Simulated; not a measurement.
A nudged elastic band was laid between two geometries of BFH2Se (5 atoms, charge 0, multiplicity 1).

Level of theory: RKS PBE-D4/def2-SVP.

| Property | Result |
| --- | --- |
| movable images | 7 |
| climbing image | yes |
| spring | 5.0 eV/Å² |
| optimiser | quadratic models (default) |
| start path | through a guess of the saddle point |
| force threshold | 0.03 eV/Å |
| iteration limit | 60 |
| end points | relaxed |

Image 0:

```xyz
5
Properties=species:S:1:pos:R:3
F -0.290 -1.636 0.837
B -0.275 -0.533 0.090
Se 1.105 0.792 0.443
H -1.112 -0.387 -0.779
H 0.622 1.691 -0.633
```

Image 8:

```xyz
5
Properties=species:S:1:pos:R:3
F 0.041 -1.234 0.856
B -0.431 -0.448 -0.111
Se 0.391 1.258 -0.535
H -1.403 -0.797 -0.754
H 1.451 1.148 0.503
```

**Question.** What changes between the two ends?

**Answer.** No bond is made or broken.

**Question.** What energy profile does the band end with?

**Answer.** The forces met the threshold. The highest image is number 4 of 0 to 8, 13.0 kcal/mol above the first end and 13.3 kcal/mol above the last; the last end lies 0.3 kcal/mol below the first. A vibrational analysis at the climbing image gives one clearly imaginary mode, 454i cm⁻¹: a first-order saddle point.

```json
{"image": "0", "path coordinate (Å)": "0.00", "energy (kcal/mol)": "0.0"}
{"image": "1", "path coordinate (Å)": "0.35", "energy (kcal/mol)": "1.7"}
{"image": "2", "path coordinate (Å)": "0.70", "energy (kcal/mol)": "6.1"}
{"image": "3", "path coordinate (Å)": "1.06", "energy (kcal/mol)": "10.9"}
{"image": "4", "path coordinate (Å)": "1.41", "energy (kcal/mol)": "13.0"}
{"image": "5", "path coordinate (Å)": "1.75", "energy (kcal/mol)": "11.0"}
{"image": "6", "path coordinate (Å)": "2.09", "energy (kcal/mol)": "6.2"}
{"image": "7", "path coordinate (Å)": "2.43", "energy (kcal/mol)": "1.6"}
{"image": "8", "path coordinate (Å)": "2.77", "energy (kcal/mol)": "-0.3"}
```

**Question.** What is the geometry of the highest image?

**Answer.** 
```xyz
5
Properties=species:S:1:pos:R:3
F -0.432 -1.316 0.914
B -0.218 -0.558 -0.149
Se 1.302 0.754 -0.136
H -0.957 -0.706 -1.104
H 0.356 1.752 0.433
```

**Question.** What are the harmonic wavenumbers there?

**Answer.** 454i, 300, 495, 616, 841, 1066, 1279, 2345, 2565 cm⁻¹.

Run time: 63 s on 1 thread of Intel(R) Xeon(R) 6975P-C (Granite Rapids) (shared host), peak memory 0.13 GiB.
